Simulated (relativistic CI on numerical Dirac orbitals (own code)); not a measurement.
**Forbidden transitions in Pa57+**

Computed by Dirac-Coulomb-Breit CI, orbitals from a KLI potential per configuration, a model potential for QED, unscaled Slater integrals (own radial code, finite nucleus).

CI space (outside the closed core [Ar] 3d10): 4s²4p⁴, 4s4p⁵, 4s²4p³4d, 4p⁶, 4s²4p³4f, 4s4p⁴4d, 4s4p⁴4f, 4s²4p²4d4f, 4p⁵4d, 4s4p³4d², 4p⁵4f, 4p⁴4d², 4p³4d³, 4p³4d²4f. Double excitations out of closed p, d and f shells are left out; levels of such configurations are missing from the list, as are those of other unlisted configurations, and high levels can miss mixing partners.

| λ vac (nm) | Lower | Upper | Type | A (s⁻¹) | gf | Branching (%) |
| --- | --- | --- | --- | --- | --- | --- |
| 1.9079 | 4s²4p³4d ³F°4 [7] | 4s4p³4d² ⁵G°6 [136] | E2 | 6.02e+08 | 4.27e-04 | n/a |
| 1.9129 | 4s²4p³4d ³F°3 [6] | 4s4p³4d² ³F°4 [125] | E2 | 7.63e+08 | 3.77e-04 | n/a |
| 4.0914 | 4s²4p³4d ³F°4 [7] | 4s²4p³4d ¹F°3 [40] | M1 | 9.43e+07 | 1.66e-04 | 3.9 |
| 4.1533 | 4s²4p³4d ³D°3 [31] | 4s²4p³4d ³F°4 [115] | M1 | 3.99e+07 | 9.28e-05 | 6.4 |
| 4.1596 | 4s²4p³4d ⁵D°4 [32] | 4s²4p³4d ³F°4 [115] | M1 | 1.52e+08 | 3.54e-04 | 24.4 |
| 4.1717 | 4s²4p⁴ ³P1 [9] | 4s²4p⁴ ³P0 [41] | M1 | 4.49e+08 | 1.17e-04 | 30.0 |
| 4.2469 | 4s²4p⁴ ³P2 [1] | 4s²4p⁴ ¹D2 [10] | E2 | 2.08e+07 | 2.82e-05 | 12.8 |
| 4.2469 | 4s²4p⁴ ³P2 [1] | 4s²4p⁴ ¹D2 [10] | M1 | 1.07e+08 | 1.45e-04 | 65.9 |
| 4.3089 | 4s²4p³4d ³G°5 [36] | 4s²4p³4d ³F°4 [115] | M1 | 4.44e+07 | 1.11e-04 | 7.1 |
| 4.3139 | 4s²4p³4d ³F°4 [7] | 4s²4p³4d ³G°5 [36] | E2 | 1.24e+07 | 3.79e-05 | 22.5 |
| 4.3139 | 4s²4p³4d ³F°4 [7] | 4s²4p³4d ³G°5 [36] | M1 | 3.43e+07 | 1.05e-04 | 62.3 |
| 4.3352 | 4s²4p⁴ ³P2 [1] | 4s²4p⁴ ³P1 [9] | M1 | 1.76e+08 | 1.49e-04 | 67.6 |
| 4.3510 | 4s²4p³4d ³F°4 [7] | 4s²4p³4d ³F°4 [34] | M1 | 2.39e+07 | 6.11e-05 | 41.2 |
| 4.3641 | 4s²4p³4d ³F°3 [6] | 4s²4p³4d ³G°4 [19] | E2 | 1.32e+07 | 3.38e-05 | 25.0 |
| 4.3641 | 4s²4p³4d ³F°3 [6] | 4s²4p³4d ³G°4 [19] | M1 | 3.30e+07 | 8.47e-05 | 62.6 |
| 4.4747 | 4s²4p³4d ³F°4 [7] | 4s²4p³4d ⁵D°4 [32] | M1 | 1.34e+08 | 3.61e-04 | 67.3 |
| 4.5516 | 4s²4p⁴ ¹S0 [2] | 4s²4p⁴ ³P1 [9] | M1 | 6.29e+07 | 5.86e-05 | 24.2 |
| 4.6888 | 4s²4p³4d ³D°3 [11] | 4s²4p³4d ³F°4 [34] | M1 | 1.39e+07 | 4.13e-05 | 24.0 |
| 4.7897 | 4s²4p³4d ¹F°3 [44] | 4s²4p³4d ³F°4 [115] | M1 | 5.02e+07 | 1.55e-04 | 8.1 |
| 4.8328 | 4s²4p³4d ³D°3 [11] | 4s²4p³4d ⁵D°4 [32] | M1 | 5.81e+07 | 1.83e-04 | 29.2 |

Terms are leading LS components. Brackets give the number of a level in order of energy, since labels repeat. The list gives strong lines, with weight on those to low levels, among the lowest 200 of 2773 levels, so that lines to higher ones, which can be the strongest, are missing. Levels whose partners in the same complex of configurations lie outside the list can be far off, and so can their lines. Rates are taken at the computed energies, electric ones in the length gauge.

At this charge energies of transitions that change n are usually good to better than 1 %, and those within a shell (Δn = 0) to a few per cent.

LS names give the leading component of a level, which can be under half, so a name can repeat, a term be missing and a line seem to break the LS rules.

The run behind this needed 3 s of wall time on one thread of Intel Xeon Platinum 8488C (Sapphire Rapids). The host was shared with other jobs.
